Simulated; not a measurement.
Values are calculated unless marked as measured or tabulated.
All-electron atom: Ta XXVI in [Kr] 4d9.75 4f2 5f0.25 (fractional occupations, a model configuration). Code: a radial shooting solver on a logarithmic mesh with Libxc functionals. Model: scalar-relativistic Kohn-Sham, r2SCAN, spin-polarised, spherical densities, finite nucleus; open shells are filled with parallel spins first (spin-orbit coupling, left out, can overturn this in heavy ions); meta-GGA in the generalised Kohn-Sham scheme; Fermi nuclear charge, rms radius 5.3507 fm.

Local quantities along the radius. ELF = 1/(1 + alpha^2) is the electron localisation function; alpha = (tau - tau_W)/tau_unif compares the Pauli kinetic energy density with that of the uniform gas (summed over spins); s = |grad rho|/(2 (3 pi^2)^(1/3) rho^(4/3)) is the reduced gradient; -r V(r) is the screened charge that the Kohn-Sham potential of spin up presents (atomic units); r v_xc is r times the local exchange-correlation potential of spin up (hartree bohr, multiplicative part alone). tau is taken from the large components.

| r (bohr) | ELF | alpha | s | -r V(r) | r v_xc |
|---|---|---|---|---|---|
| 0.00134 | 0.999 | 0.02493 | 0.7640 | 72.50 | -0.1631 |
| 0.001759 | 0.999 | 0.02719 | 0.6868 | 72.32 | -0.1921 |
| 0.00229 | 0.999 | 0.03062 | 0.6337 | 72.10 | -0.2272 |
| 0.002982 | 0.999 | 0.03597 | 0.5992 | 71.81 | -0.2697 |
| 0.003914 | 0.998 | 0.04483 | 0.5813 | 71.43 | -0.3215 |
| 0.005097 | 0.997 | 0.05927 | 0.5802 | 70.94 | -0.3792 |
| 0.006637 | 0.993 | 0.08485 | 0.5955 | 70.33 | -0.4435 |
| 0.008711 | 0.982 | 0.1358 | 0.6287 | 69.54 | -0.5158 |
| 0.01134 | 0.946 | 0.2391 | 0.6752 | 68.58 | -0.5918 |
| 0.01477 | 0.823 | 0.4633 | 0.7196 | 67.37 | -0.6506 |
| 0.01939 | 0.542 | 0.9193 | 0.7059 | 65.73 | -0.5883 |
| 0.02525 | 0.341 | 1.389 | 0.5514 | 63.91 | -0.6212 |
| 0.03287 | 0.395 | 1.238 | 0.3396 | 61.76 | -0.7141 |
| 0.04315 | 0.629 | 0.7672 | 0.2831 | 59.25 | -0.9449 |
| 0.05618 | 0.741 | 0.5918 | 0.3676 | 56.31 | -1.067 |
| 0.07316 | 0.618 | 0.7864 | 0.4712 | 52.94 | -1.086 |
| 0.09603 | 0.365 | 1.319 | 0.4046 | 49.07 | -1.026 |
| 0.125 | 0.467 | 1.068 | 0.2232 | 45.27 | -1.234 |
| 0.1628 | 0.717 | 0.6284 | 0.3059 | 41.43 | -1.494 |
| 0.2137 | 0.634 | 0.7604 | 0.5476 | 37.41 | -1.393 |
| 0.2783 | 0.231 | 1.827 | 0.4849 | 33.77 | -1.192 |
| 0.3624 | 0.519 | 0.9618 | 0.1700 | 30.91 | -1.514 |
| 0.4756 | 0.783 | 0.5267 | 0.4269 | 28.42 | -1.621 |
| 0.6193 | 0.643 | 0.7448 | 0.9346 | 26.83 | -1.339 |
| 0.8064 | 0.147 | 2.406 | 2.070 | 25.62 | -0.5174 |
| 1.059 | 0.006 | 13.11 | 3.679 | 25.46 | -0.4380 |
| 1.378 | 0.002 | 23.48 | 5.436 | 25.31 | -0.3040 |
| 1.795 | 0.000 | 77.50 | 15.74 | 25.15 | -0.1534 |
| 2.356 | 0.000 | 789.5 | 76.06 | 25.04 | -0.03555 |

On this mesh the ELF has minima near r = 0.029, 0.11, 0.28 bohr, which separate the shells, and maxima near 0.056 (0.74), 0.19 (0.73), 0.48 (0.78).

Time and hardware: the calculation behind this took 0.27 s of wall time on one thread (processor not recorded).
